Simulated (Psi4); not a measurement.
CH2F2, charge +1, doublet, at a GFN2-xTB geometry (a state made from the parent by changing its charge; the spin is typed, not shown lowest); MP2/6-31G (Psi4 1.11).

This input is right and runs as meant.

Input for Psi4:
```
memory 2 GB

molecule {
1 2
  F    -1.07551627   -0.28900724   -0.02479725
  C    -0.00385664    0.44566374    0.05107919
  F     1.08034257   -0.26870898   -0.03912469
  H    -0.00338754    1.07247148    1.00968852
  H    -0.01690937    1.27299208   -0.74086619
}

set basis 6-31g
set reference uhf

energy('mp2')
print_variables()
```

It converges to -237.68073 Eh.

Edit:
```diff
-set basis 6-31g
+set basis 6-1g
 set reference uhf
```

What happens when this is run?

The basis name is misspelt as 6-1g. The program stops before any SCF cycle: `psi4.driver.qcdb.exceptions.BasisSetNotFound: BasisSet::construct: Unable to find a basis set for atom 1 for key BASIS among:`.

Edit:
```diff
 molecule {
-1 2
+2 1
```

What does the program do after this edit?

Charge and multiplicity are swapped. The run ends without an error, but with the wrong result: -236.89127 Eh against -237.68073 Eh for the correct input (495.4 kcal/mol). Signs: <S^2> 0.00 in place of 0.76; MP2 correlation energy -0.4370 Eh in place of -0.3519 Eh.

Edit:
```diff
-  H    -0.00338754    1.07247148    1.00968852
+H    -0.00364555    0.72772722    0.48245339
```

What does the program do after this edit?

Atom 4 was placed far too close to atom 2. The run ends without an error, but with the wrong result: -236.78019 Eh against -237.68073 Eh for the correct input (565.1 kcal/mol). Signs: nuclear repulsion 83.94 Eh in place of 79.08 Eh; <S^2> 0.77 in place of 0.76; MP2 correlation energy -0.3432 Eh in place of -0.3519 Eh.

Edit:
```diff
 1 2
-  F    -1.07551627   -0.28900724   -0.02479725
-  C    -0.00385664    0.44566374    0.05107919
-  F     1.08034257   -0.26870898   -0.03912469
-  H    -0.00338754    1.07247148    1.00968852
-  H    -0.01690937    1.27299208   -0.74086619
+F    -2.03243119   -0.54614453   -0.04686001
+C    -0.00728799    0.84218241    0.09652568
+F     2.04155158   -0.50778638   -0.07393495
+H    -0.00640152    2.02667737    1.90803477
+H    -0.03195408    2.40560639   -1.40003419
 }
```

What happens when this is run?

Coordinates in bohr were typed where the program reads ångström. The run doesn't converge: `Could not converge SCF iterations in 100 iterations.`.
